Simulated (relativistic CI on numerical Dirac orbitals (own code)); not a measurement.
What each ingredient does to the levels of Pa62+

Base calculation: Dirac-Coulomb-Breit CI, KLI orbitals optimised for each configuration, model QED (radiative potential, 1s self-energy scaled to tabulated hydrogen-like ionisation energies), unscaled Slater integrals.

Configurations in the expansion (outside the closed core [Ar]): 3d10.4s, 3d10.4p, 3d10.4d, 3d10.4f, 3d10.5s, 3d10.5p, 3d10.5d, 3d10.5f, 3d10.5g, 3d9.4s2, 3d10.6s, 3d10.6p, 3d10.6d, 3d10.6f, 3d9.4s.4p, 3d10.7s, 3d9.4s.4d, 3d10.8s, 3d9.4s.4f, 3d9.4s.5s, 3d9.4s.5p, 3d9.4s.5d, 3d9.4s.5f. Double excitations out of closed p, d and f shells are left out; levels of such configurations are missing from the list, as are those of other unlisted configurations, and high levels can miss mixing partners.

The lowest level and the first level of each name with at least 55 % of one term (blank where a level has no safe partner in the second run):

```csv
Level,Base (eV),Shift (eV)
3d10.4s 2S_1/2,0.00,0.00
3d10.4p 2P°_1/2,143.41,+0.08
3d10.4p 2P°_3/2,447.90,+0.08
3d10.4d 2D_3/2,656.64,+0.18
3d10.4d 2D_5/2,719.33,+0.18
3d10.4f 2F°_5/2,938.04,+0.64
3d10.4f 2F°_7/2,956.59,+0.64
3d10.5s 2S_1/2,1769.13,-0.18
3d10.5p 2P°_1/2,1839.58,-0.14
3d10.5p 2P°_3/2,1984.48,-0.14
3d10.5d 2D_3/2,2085.15,-0.11
3d10.5d 2D_5/2,2115.91,-0.11
3d10.5f 2F°_5/2,2213.87,+0.62
3d10.5f 2F°_7/2,2224.26,+0.62
3d10.5g 2G_7/2,2277.67,+0.61
3d10.5g 2G_9/2,2282.25,+0.61
3d9.4s2 2D_5/2,2607.35,+1.55
3d10.6s 2S_1/2,2658.77,+0.01
3d10.6p 2P°_1/2,2698.17,+0.01
3d10.6p 2P°_3/2,2778.45,+0.01
3d9.4s2 2D_3/2,2786.09,+1.55
3d10.6d 2D_3/2,2834.57,+0.03
```

At this charge energies of transitions that change n are usually good to better than 1 %, and those within a shell (Δn = 0) to a few per cent.

**Question.** One thing was changed in a second run, which moved the levels as shown. Which?
A. configuration mixing switched off
B. Breit term removed
C. QED terms removed
D. P86 correlation estimate

**Answer.** D. P86 correlation estimate. A correlation estimate moves all levels of a configuration together before mixing; mixed levels move by a weighted share.

LS names give the leading component of a level, which can be under half, so a name can repeat, a term be missing and a line seem to break the LS rules.

Two timed runs behind this took 1.2 s of wall time each, on one thread of Arm Neoverse V2. The hosts were shared with other jobs.
